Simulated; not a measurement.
Start from `CB(C)F` and change one atom or group to get `CB(C)C=S`.

PBE0-D4/def2-TZVP geometries, multiplicity 1. Each molecule was computed in one conformer, which needn't be the lowest.

```
                                        property  `CB(C)F`
           HOMO–LUMO gap (B3LYP/def2-TZVPP) / eV      8.35
         HOMO–LUMO gap (ωB97M-V/def2-TZVPP) / eV     13.01
  size of the dipole moment (PBE/def2-TZVPP) / D      1.29
             HOMO energy (B3LYP/def2-TZVPP) / eV     -8.49
size of the dipole moment (B3LYP/def2-TZVPP) / D      1.37
             HOMO–LUMO gap (PBE/def2-TZVPP) / eV      6.23
```

(1) Give the same properties after the change, and the shifts. (Best estimate.)

Answers

(1) The program gave:
```tsv
property	`CB(C)C=S`	shift
HOMO–LUMO gap (B3LYP/def2-TZVPP) / eV	3.69	-4.66
HOMO–LUMO gap (ωB97M-V/def2-TZVPP) / eV	8.46	-4.55
size of the dipole moment (PBE/def2-TZVPP) / D	2.07	0.78
HOMO energy (B3LYP/def2-TZVPP) / eV	-6.11	2.38
size of the dipole moment (B3LYP/def2-TZVPP) / D	2.15	0.78
HOMO–LUMO gap (PBE/def2-TZVPP) / eV	1.98	-4.25
```

With PBE0 the HOMO rises by 2.37 eV and the LUMO falls by 2.35 eV, so the gap narrows by about 4.72 eV. PBE moves the HOMO by 2.04 eV and ωB97M-V by 2.51 eV. Dipoles are sizes alone; their direction can turn.

B3LYP here is the variant with VWN-RPA as its local correlation; programs differ in this.

Positive LUMOs are unbound, so they and the gaps depend on the basis.

Wall times of runs on species here (10 to 12 atoms): PBE0-D4/def2-TZVPP single point (2 runs), 1.4 to 3.1 s each; B97M-V/def2-TZVPP single point, 4.3 s; wB97M-V/def2-TZVPP single point (2 runs), 5.5 to 12 s each; PBE0-D4/def2-TZVP vibrational analysis, 57 s; PBE0-D4/def2-TZVP relaxation (2 runs), 30 s to 3.9 min each. They ran on 4 threads of Arm Neoverse V1 or Arm Neoverse V2. The hosts were shared with other jobs. The program was a development build.
